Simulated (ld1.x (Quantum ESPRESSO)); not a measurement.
**Building the ultrasoft potential for Fr (PBE, scalar-relativistic).**

- Element: francium
- Generator: ld1.x (Quantum ESPRESSO) 7.5
- Type: ultrasoft
- Functional: PBE
- Relativity: scalar-relativistic
- Frozen core: [Rn]
- Valence charge: 1
- Reference configuration: 6d0 7s0.5 7p0 (charge +0.5)
- Partial waves: 7s (bound): rcut 4.35, rcutus 4.70 bohr; 7s channel at 1.8 Ry: rcut 4.35, rcutus 4.70 bohr; 7p (bound, empty): rcut 3.15, rcutus 3.90 bohr; 7p channel at 0.25 Ry: rcut 3.15, rcutus 3.90 bohr; 6d (bound, empty): rcut 3.45, rcutus 4.80 bohr; 6d channel at 0.9 Ry: rcut 3.45, rcutus 4.80 bohr
- Local potential: all-electron potential smoothed inside 3.80 bohr (lloc = -1)
- Core correction: none
- Augmentation charge: built from norm-conserving waves at rcut, not smoothed further

All-electron outer shells of the reference configuration (PBE, scalar-relativistic, ld1.x):

| shell | level (eV) | outermost node (bohr) | outermost maximum (bohr) |
| --- | --- | --- | --- |
| 6p | -14.66 | 1.01 | 1.93 |
| 7s | -4.01 | 2.11 | 4.36 |
| 7p | -2.01 | 2.76 | 6.26 |
| 6d | -1.99 | 1.28 | 3.61 |

Q: Does this generation succeed?

A: No. ld1.x (Quantum ESPRESSO) 7.5 stopped with "run_pseudo: Errors in PS-KS equation": the pseudo-atom solver did not find the valence states with the expected number of nodes, which is the usual sign of a ghost state. Before that it printed "Warning: n=1, l=0 expected 0 nodes, found 1".

The calculation behind this lasted 0.65 s of wall time on one thread (processor not recorded).
